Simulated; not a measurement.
## A relaxation, step by step

C4H12GeS, singlet, PBE0-D4/def2-TZVP. Settings:

```yaml
hamiltonian: {xc: pbe0, dispersion: d4}
relax: {f_tol: 0.005, max_steps: 200}
```

Start, a step off a saddle point along its unstable mode:

```tsv
atom	x (Å)	y (Å)	z (Å)
Ge1	-0.4283	-2.5213	1.1332
S2	-0.4625	-1.7028	-0.8874
C3	0.1103	0.7697	-0.4016
C4	-0.4367	1.3623	-1.6490
C5	-0.5835	1.0867	0.8675
C6	1.5505	0.3440	-0.4219
H7	1.3778	-0.4656	-0.6334
H8	-1.8233	-2.3774	1.8224
H9	-0.0370	-4.0146	1.1455
H10	0.6041	-1.8080	2.0233
H11	-1.5236	1.2768	-1.6734
H12	-0.1719	2.4335	-1.7179
H13	-0.0062	0.8661	-2.5199
H14	-0.1865	0.5009	1.6957
H15	-1.6509	0.9011	0.7574
H16	-0.4616	2.1506	1.1256
H17	2.1108	0.7594	-1.2224
H18	2.0184	0.4385	0.5565
```

```csv
step,energy less the last (meV),largest force component (eV/Å)
1,3569.6,15.614
2,1451.6,2.074
3,661.4,1.329
4,418.0,2.144
5,272.4,0.676
6,192.4,0.746
7,116.7,0.474
8,49.2,0.127
9,18.4,0.209
10,5.3,0.207
11,1.3,0.019
12,0.5,0.016
13,0.3,0.027
14 (rejected trial),0.5,0.080
15,0.1,0.007
16,0.1,0.003
17,0.0,0.006
18,0.0,0.009
19,0.0,0.004
```

Step 6, positions (Å) and forces (eV/Å):

```csv
atom,x,y,z,Fx,Fy,Fz
Ge1,-0.469,-2.352,1.167,0.101,-0.421,0.746
S2,-0.634,-1.331,-0.740,-0.271,0.274,-0.736
C3,0.003,0.387,-0.456,0.021,-0.324,0.007
C4,-0.450,1.196,-1.666,-0.097,-0.118,-0.002
C5,-0.595,0.970,0.809,0.013,0.282,0.020
C6,1.526,0.342,-0.381,0.441,0.248,-0.045
H7,1.961,-0.560,-0.825,-0.201,0.169,0.029
H8,-1.758,-2.254,2.017,0.070,0.032,-0.079
H9,-0.203,-3.837,0.840,-0.047,0.125,0.008
H10,0.696,-1.798,2.017,-0.018,-0.033,-0.092
H11,-1.539,1.242,-1.712,-0.013,0.011,-0.046
H12,-0.061,2.217,-1.586,-0.025,-0.062,0.015
H13,-0.084,0.764,-2.601,0.018,-0.009,0.028
H14,-0.250,0.439,1.699,-0.054,-0.008,0.003
H15,-1.687,0.951,0.779,0.029,-0.007,0.011
H16,-0.272,2.013,0.912,-0.032,-0.038,0.027
H17,1.941,1.200,-0.924,0.051,-0.021,0.145
H18,1.874,0.412,0.653,0.012,-0.101,-0.036
```

Last step (19):

```xyz
18
angstrom
Ge -0.3620 -2.3642 1.2162
S -0.6366 -1.3427 -0.7273
C -0.0189 0.3812 -0.4528
C -0.4180 1.1246 -1.7217
C -0.6859 1.0170 0.7558
C 1.4942 0.3815 -0.3007
H 1.9739 -0.0710 -1.1699
H -1.3480 -1.8532 2.2820
H -0.6437 -3.8411 0.9107
H 1.0734 -2.1957 1.7468
H -1.5026 1.1392 -1.8454
H -0.0628 2.1581 -1.6664
H 0.0230 0.6602 -2.6063
H -0.3910 0.5267 1.6868
H -1.7733 0.9718 0.6753
H -0.3868 2.0676 0.8310
H 1.8561 1.4101 -0.2015
H 1.8089 -0.1699 0.5874
```

Time: 47 s of wall clock on 2 CPU threads and a share of one NVIDIA H100; the host was shared. Peak host memory: 0.97 GiB.
